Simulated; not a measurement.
Neutral oganesson, 118 electrons, occupied as [Rn] 5f14 6d10 7s2 7p6 (a chosen configuration; the ground configuration is not known). Method: non-relativistic Kohn-Sham, TASK exchange with Perdew-Wang LDA correlation, spin-polarised, spherical densities, point nucleus; meta-GGA in the generalised Kohn-Sham scheme; relativity is left out, which matters for an element this heavy; computed with a radial shooting solver on a logarithmic mesh with Libxc functionals.

Radial electron density D(r) = 4 pi r^2 rho(r):

```
   r/bohr * D(r) (the largest magnitude, 236, reaches the edge; | marks zero)
0.0006835 |*
0.0008021 | *
0.0009413 | *
 0.001096 |  *
 0.001286 |   *
 0.001509 |     *
 0.001771 |      *
 0.002062 |        *
 0.002419 |           *
 0.002839 |             *
 0.003305 |                 *
 0.003879 |                    *
 0.004552 |                        *
 0.005342 |                            *
 0.006219 |                               *
 0.007298 |                                 *
 0.008564 |                                   *
  0.01005 |                                   *
   0.0117 |                                   *
  0.01373 |                                  *
  0.01611 |                                 *
  0.01891 |                                  *
  0.02201 |                                     *
  0.02583 |                                          *
  0.03031 |                                                *
  0.03529 |                                                    *
  0.04141 |                                                     *
   0.0486 |                                                  *
  0.05703 |                                                *
  0.06639 |                                               *
  0.07791 |                                                   *
  0.09143 |                                                      *
   0.1073 |                                                     *
   0.1249 |                                               *
   0.1466 |                                          *
    0.172 |                                         *
   0.2002 |                                            *
    0.235 |                                         *
   0.2758 |                               *
   0.3236 |                     *
   0.3767 |                  *
   0.4421 |                    *
   0.5188 |                    *
   0.6088 |               *
   0.7088 |          *
   0.8318 |       *
   0.9761 |      *
    1.145 |    *
    1.333 |   *
    1.565 | *
    1.836 | *
    2.138 |*
    2.509 |*
    2.944 |*
    3.455 *
    4.022 *
     4.72 *
    5.539 *
      6.5 *
    7.567 *
     8.88 *
```

D(r) has 5 maxima, at r = 0.00973, 0.0398, 0.0967, 0.207, 0.475 bohr, and minima at 0.0159, 0.0623, 0.160, 0.371 bohr, inside which lie 1.87, 11.35, 32.01, 61.91 electrons.

The calculation behind this took 0.36 s of wall time on one thread (processor not recorded).
